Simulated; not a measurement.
Calculated with an electronic-structure code (gas phase, PBE0-D4/def2-TZVP geometries, no zero-point term in ΔE). CBS: MP2 limit from def2 TZ/QZ plus the TZ coupled-cluster correction, frozen cores. Functionals use def2-TZVPP. Each species was taken in one conformer, which may not be the lowest.

Consider the redistribution: `CN[SiH2]F` + `CB(O)C=O` → `CN[SiH2]C=O` + `CB(O)F`.

`CN[SiH2]F`:

```xyz
10

C     0.347   -0.351   -1.319
N    -0.257   -0.569   -0.020
Si   -0.315    0.561    1.239
F     1.067    0.755    2.033
H     1.359   -0.765   -1.394
H    -0.262   -0.788   -2.116
H     0.415    0.721   -1.513
H    -0.432   -1.538    0.191
H    -1.299    0.083    2.236
H    -0.620    1.891    0.663
```

`CB(O)C=O`:

Z-matrix (Å, degrees):
```
C
B 1 1.555
H 1 1.097 2 110.1
H 1 1.096 2 110.7 3 -116.1
H 1 1.090 2 113.2 3 121.5
O 2 1.344 1 122.8 3 -118.6
C 2 1.622 1 124.0 3 61.1
H 6 0.971 2 109.1 1 179.7
O 7 1.213 2 118.8 1 -179.8
H 7 1.113 2 122.6 1 0.2
```

`CN[SiH2]C=O`:

```xyz
12

C    -1.394   -0.024    1.092
N    -0.257   -0.821    0.673
Si    0.540   -0.596   -0.814
C     1.434    1.104   -0.990
O     1.451    1.918   -0.099
H    -2.048   -0.599    1.754
H    -1.988    0.252    0.217
H    -1.107    0.902    1.601
H     0.278   -1.195    1.441
H     1.579   -1.649   -0.980
H    -0.436   -0.640   -1.939
H     1.948    1.347   -1.956
```

`CB(O)F`:

Cartesian coordinates in Å:
```
C -0.825 -0.595 0.082
B 0.395 0.373 0.114
O 1.269 0.464 -0.916
F 0.605 1.151 1.188
H -1.757 -0.035 0.207
H -0.882 -1.167 -0.844
H -0.776 -1.294 0.923
H 1.970 1.103 -0.754
```

```
          level  ΔE (kcal/mol)
         PBE-D4            4.2
        PBE0-D4            4.5
         r2SCAN            5.0
CCSD/def2-TZVPP            6.0
```

**Question.** What does CCSD(T)/CBS give? (Estimate.)

**Answer.** The program gave: +6.8 kcal/mol. The listed levels differ from it by -2.6, -2.3, -1.8, -0.8 kcal/mol.

Largest T1 diagnostic among the species: 0.015.

In def2-TZVPP, CCSD(T) changes the Hartree–Fock value by +1.1 kcal/mol (the triples alone add +0.1 kcal/mol) and MP2 changes it by +1.8 kcal/mol.

CCSD(T)/CBS has its own doubt, a few kJ/mol and more with outer-core shells, so smaller differences from it don't rank the levels.

Wall-clock times of runs on species here (8 to 12 atoms): PBE-D4/def2-TZVPP single point (4 runs), 2.2 to 3.4 s each on 2 to 4 threads; PBE0-D4/def2-TZVPP single point (4 runs), 2.4 to 3.5 s each on 2 to 4 threads; PBE0-D4/def2-TZVP relaxation (4 runs), 33 to 42 s each on 2 to 4 threads; CCSD(T)/def2-TZVPP single point (4 runs), 12 s to 2.8 min each on 2 to 4 threads, plus one NVIDIA H100 GPU for one of the runs; PBE0-D4/def2-TZVP vibrational analysis (3 runs), 2.2 to 3.2 min each on 2 threads. They ran on AMD EPYC 7R13 or Arm Neoverse V2 (where recorded). Some hosts and some GPUs were shared, and the program was a development build.
